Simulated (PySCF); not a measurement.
This PySCF input asks for the NMR shieldings of `OB(O)[C]1=CO[CH2][GeH2]1`, C3H7BGeO3; the geometry comes from GFN2-xTB.

```python
import basis_set_exchange as bse
import numpy as np
from pyscf import gto, dft
from pyscf.prop import nmr

atoms = """
O     2.804831    0.660814    0.937536
B     1.855678   -0.057161    0.278755
O     2.232953   -1.143804   -0.442830
C     0.334978    0.189994    0.210685
C    -0.466372    1.090022    0.793151
O    -1.795252    1.140735    0.606076
C    -2.328296    0.159610   -0.283603
Ge   -0.773270   -0.963000   -0.891168
H     2.497932    1.419435    1.428064
H     3.171340   -1.335315   -0.429029
H    -0.147758    1.869423    1.476063
H    -2.828886    0.693860   -1.095135
H    -3.092334   -0.394604    0.266363
H    -0.900401   -2.408280   -0.495500
H    -0.569557   -0.913738   -2.381341
"""
names = dict.fromkeys(["O", "B", "C", "Ge", "H"], "pcSseg-1")
basis = {el: gto.basis.parse(bse.get_basis(n, elements=[el], fmt="nwchem")) for el, n in names.items()}
mol = gto.M(atom=atoms, basis=basis, charge=0, verbose=0)
mf = dft.RKS(mol, xc="PBE0")
mf.grids.level = 2
mf.grids.alignment = dft.numint.BLKSIZE   # the property module wants whole blocks of grid points
mf.conv_tol = 1e-9
mf.kernel()

calc = nmr.RKS(mf)   # GIAO
C = mf.mo_coeff
Co = C[:, mf.mo_occ > 0]
resp = mf.gen_response(singlet=True, hermi=2)
def vind(x):   # induced exchange potential for any number of trial vectors
    d = np.einsum("pi,xij,qj->xpq", C, 2 * x.reshape(-1, C.shape[1], Co.shape[1]), Co, optimize=True)
    return np.einsum("xpq,pi,qj->xij", resp(d - d.transpose(0, 2, 1)), C, Co, optimize=True).ravel()
mo1, _ = nmr.rhf.solve_mo1(calc, with_cphf=vind)
sigma = calc.kernel(mo1)
for i, s in enumerate(sigma):   # ppm
    print("%2d %-2s %9.2f" % (i, mol.atom_pure_symbol(i), np.trace(s) / 3))
```

Q: What does it print?

A: 
```
 0 O     230.65
 1 B      74.54
 2 O     213.81
 3 C      90.14
 4 C      15.61
 5 O     156.93
 6 C     128.70
 7 Ge   1430.26
 8 H      27.68
 9 H      27.91
10 H      24.63
11 H      27.62
12 H      27.61
13 H      26.85
14 H      26.87
```

These numbers come from an equivalent density-fitted implementation of the same equations, which agrees with the script to about 0.01 ppm for H and up to a few tenths of a ppm for heavy atoms, so last digits may differ.

Relativistic effects, spin–orbit coupling among them, are left out; they matter for Ge and for the light atoms bonded to it.

Size and cost of the density-fitted run: 195 basis functions, 76 s wall time on 1 thread of an Arm Neoverse N1, shared host; peak memory 0.99 GiB.
